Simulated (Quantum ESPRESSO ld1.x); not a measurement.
All-electron atom: Cf12+ in [Hg] 5f4 6p2 (the NIST ground configuration). Method: scalar-relativistic Kohn-Sham, revPBE, spin-unpolarised, spherical densities, point nucleus; computed with ld1.x of Quantum ESPRESSO 7.5.

Normalised radial functions P(r) = r R(r), r in bohr:

r	4f	5p	6s
0.001392	0.0000	0.0123	0.1178
0.001842	0.0000	0.0190	0.1347
0.002457	0.0000	0.0297	0.1511
0.003277	0.0000	0.0460	0.1639
0.004335	0.0000	0.0699	0.1691
0.005782	0.0001	0.1059	0.1615
0.007651	0.0002	0.1554	0.1351
0.0102	0.0006	0.2232	0.0821
0.01361	0.0017	0.3060	0.0001
0.01801	0.0044	0.3887	-0.1004
0.02402	0.0118	0.4469	-0.2002
0.03178	0.0295	0.4289	-0.2492
0.04238	0.0722	0.2750	-0.1938
0.05653	0.1654	-0.0395	-0.0061
0.0748	0.3422	-0.4131	0.2338
0.09976	0.6525	-0.6209	0.3480
0.1331	1.0934	-0.3640	0.1396
0.1761	1.5541	0.3087	-0.2820
0.2348	1.8555	0.8612	-0.4739
0.3107	1.7830	0.5781	-0.0703
0.4144	1.3243	-0.5009	0.5707
0.5527	0.7224	-1.3990	0.5577
0.7313	0.2791	-1.3675	-0.2651
0.9753	0.0660	-0.7315	-1.0636
1.301	0.0086	-0.2169	-1.0492
1.721	0.0006	-0.0343	-0.5255
2.296	0.0000	-0.0022	-0.1285
3.037	0.0000	-0.0001	-0.0143
4.051	0.0000	0.0000	-0.0005

4f: eigenvalue -728.54 eV, 0 radial nodes, <r> = 0.315 bohr, 90 % of the charge inside 0.484 bohr. 5p: eigenvalue -469.59 eV, 3 radial nodes at r = 0.0548, 0.157, 0.367 bohr, <r> = 0.659 bohr, 90 % of the charge inside 0.933 bohr. 6s: eigenvalue -239.09 eV, 5 radial nodes at r = 0.0136, 0.0569, 0.147, 0.320, 0.678 bohr, <r> = 1.15 bohr, 90 % of the charge inside 1.60 bohr.

The calculation behind this took 0.87 s of wall time on one thread of Intel Xeon at 2.6 GHz. The host was shared with other jobs, which can slow a run.
